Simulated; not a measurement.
Reactions of `O[SiH](O)[GeH3]`.

Computed with an electronic-structure code on PBE0-D4/def2-TZVP structures; ΔE is electronic, products minus reactants. CBS: MP2 limit from def2 TZ/QZ plus the TZ coupled-cluster correction, frozen cores. This one scheme is used for every species. Functionals use def2-TZVPP. Elements past krypton have def2 core potentials. For Ga, Ge, In outer-core shells are correlated without core-valence functions, which leaves a few kJ/mol of doubt a bond. Scalar relativity is left out up to krypton. Each species was taken in one conformer, which may not be the lowest. Close contacts that the SMILES don't draw, and that count in the energies: Ga···O 2.24 Å in `O[SiH]([GeH3])[CH2][GaH2]`.

```
                                                                                                                                          reaction  PBE0-D4 (kJ/mol)  MP2/CBS(def2) (kJ/mol)  r2SCAN-D4 (kJ/mol)  CCSD(T)/CBS(def2) (kJ/mol)
                                                                                 `O[SiH](O)[GeH3]` + `BS[SiH3]` → `B[S][GeH3]` + `O[SiH](O)[SiH3]`                18                      25                  20                          22
                                                                     `O[SiH](O)[GeH3]` + `O[SiH]([SiH3])S` → `O[SiH]([SiH3])[GeH3]` + `O[SiH](O)S`               -11                     -11                 -11                         -11
                                                                                  `O[SiH](O)[GeH3]` + `O[SiH2]F` → `F[SiH2][O][GeH3]` + `O[SiH2]O`               -21                     -39                 -28                         -35
                                                                             `O[SiH](O)[GeH3]` + `CN=C(Cl)Cl` → `O[SiH](Cl)[GeH3]` + `C/N=C(/O)Cl`               -50                     -36                 -45                         -38
                                                                           `O[SiH](O)[GeH3]` + `B[CH2][GaH2]` → `O[SiH]([GeH3])[CH2][GaH2]` + `BO`               -48                     -45                 -44                         -45
                                                                            `O[SiH](O)[GeH3]` + `[AlH2][SiH3]` → `[AlH2][SiH2][GeH3]` + `O[SiH2]O`               -24                     -29                 -23                         -26
                                                                    `O[SiH](O)[GeH3]` + `O=CC[SiH](O)Cl` → `O[SiH](O)C[SiH](O)Cl` + `O=[CH][GeH3]`               -14                     -23                 -17                         -21
                                                       `O[SiH](O)[GeH3]` + `O[SiH](Cl)O[Si](O)(F)F` → `O[SiH](O)O[Si](O)(F)F` + `O[SiH](Cl)[GeH3]`               -16                     -17                 -16                         -17
                                                                `O[SiH](O)[GeH3]` + `C[NH][In]([CH3])[F]` → `[CH3][In]([F])[GeH3]` + `CN[SiH](O)O`              -120                    -119                -121                        -117
`O[SiH](O)[GeH3]` + `FC(F)(F)C1=CC(C(F)(F)F)=[O+][Al-]([Cl])([Cl])[O]1` → `O[SiH](Cl)[GeH3]` + `[OH][Al-]1([Cl])[O]C(C(F)(F)F)=CC(C(F)(F)F)=[O+]1`                25                      25                  26                          26
```

Largest T1 diagnostic: 0.015, for `[OH][Al-]1([Cl])[O]C(C(F)(F)F)=CC(C(F)(F)F)=[O+]1`.

Wall-clock times of runs on species here (5 to 18 atoms): PBE0-D4/def2-TZVPP single point (28 runs), 0.65 to 11 s each on 2 to 11 threads, plus one NVIDIA H100 GPU for 5 of the runs; r2SCAN-D4/def2-TZVPP single point (28 runs), 1.5 to 12 s each on 2 to 11 threads, plus one NVIDIA H100 GPU for 5 of the runs; PBE0-D4/def2-TZVP relaxation (28 runs), 3.9 s to 3.8 min each on 2 to 11 threads, plus one NVIDIA H100 GPU for 8 of the runs; CCSD(T)/def2-TZVPP single point (28 runs), 2.5 s to 5.8 min each on 2 to 11 threads, plus one NVIDIA H100 GPU for 8 of the runs; PBE0-D4/def2-TZVP vibrational analysis (20 runs), 13 s to 3.5 min each on 2 to 4 threads, plus one NVIDIA H100 GPU for 4 of the runs. They ran on various AMD EPYC, Arm Neoverse and Intel Xeon processors (where recorded). Some hosts and some GPUs were shared, and the program was a development build.
